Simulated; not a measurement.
Results of a calculation; reference values are marked as such.
The copper ion Cu27+, 2 electrons, occupied as [He].

Code: a radial shooting solver on a logarithmic mesh with Libxc functionals. Model: Dirac Kohn-Sham, LDA (Slater exchange, VWN5 correlation), spin-unpolarised, spherical densities, point nucleus.

Energy parts (eV):
total: -22585.721
kinetic: 23097.831
electron-nucleus: -46240.538
Hartree: 988.652
exchange-correlation: -431.666

Orbitals (lengths in bohr, moments of r in powers of bohr):
orbital  occ.  eigenvalue (eV)       <r^4>     <r^2>      <r>  small-component weight
1s1/2       2        -10869.54  0.00003277  0.003591  0.05174                1.10e-02
2s1/2       0        -2612.524    0.004491   0.05216   0.2111                2.63e-03
2p1/2       0        -2572.722    0.002734   0.03799   0.1774                2.59e-03
2p3/2       0        -2544.429    0.002864   0.03902   0.1801                2.56e-03

The highest occupied level is 1s1/2 at -10869.5 eV. The density falls to 0.001 e/bohr^3 at r = 0.29 bohr. For comparison, the ionisation energy in NIST's Atomic Spectra Database is 11062.4 eV (theoretical). In exact Kohn-Sham theory the highest level is minus the ionisation energy, but local and semilocal functionals leave it too shallow, through self-interaction and a potential that decays too fast; potentials with the right tail come closer.

Cost: the calculation behind this took 0.02 s of wall time on one thread (processor not recorded).
